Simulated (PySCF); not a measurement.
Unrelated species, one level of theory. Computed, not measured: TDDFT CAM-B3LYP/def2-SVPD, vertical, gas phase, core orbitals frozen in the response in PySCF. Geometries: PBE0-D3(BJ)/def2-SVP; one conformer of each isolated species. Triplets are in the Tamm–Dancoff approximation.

**Question.** Rank by computed LUMO energy, highest first.
A. `C=N[SiH2]C1CC1`
B. `C(=C/C=C)/COC`
C. `FC(F)(F)[C@H]1COCCO1`
D. `FB(F)[SiH2][SiH3]`
E. `C1CC[C@H]2O[C@H]2C1`
F. `N#CC[C@@H]1CC[C@H]2O[C@@H]12`

**Answer.** E (1.37 eV), C (1.23 eV), F (0.92 eV), A (0.34 eV), B (0.14 eV), D (-0.24 eV).

| SMILES | LUMO (eV) | first f ≥ 0.01 (nm) | HOMO (eV) | f (S1) | gap (eV) | S1 mainly |
| --- | --- | --- | --- | --- | --- | --- |
| C1CC[C@H]2O[C@H]2C1 | 1.37 | 162 | -9.13 | 0.027 | 10.49 | H→L (73%) |
| FC(F)(F)[C@H]1COCCO1 | 1.23 | 161 | -9.03 | 0.003 | 10.27 | H→L (81%) |
| N#CC[C@@H]1CC[C@H]2O[C@@H]12 | 0.92 | 150 | -9.41 | 0.001 | 10.33 | H→L (15%) |
| C=N[SiH2]C1CC1 | 0.34 | 169 | -8.44 | 0.000 | 8.79 | H→L (98%) |
| C=C/C=C\COC | 0.14 | 224 | -7.81 | 0.631 | 7.95 | H→L (97%) |
| FB(F)[SiH2][SiH3] | -0.24 | 197 | -9.72 | 0.150 | 9.48 | H→L (80%) |

H and L stand for HOMO and LUMO.

Time and hardware: 6 timed runs behind this (TDDFT CAM-B3LYP/def2-SVPD; inputs of 10 to 18 atoms) took 74 s to 4.3 min of wall time each (median 1.7 min), on one thread of Arm Neoverse N1 or Intel Xeon Platinum 8559C (where recorded). Some hosts were shared, so the times are rough.
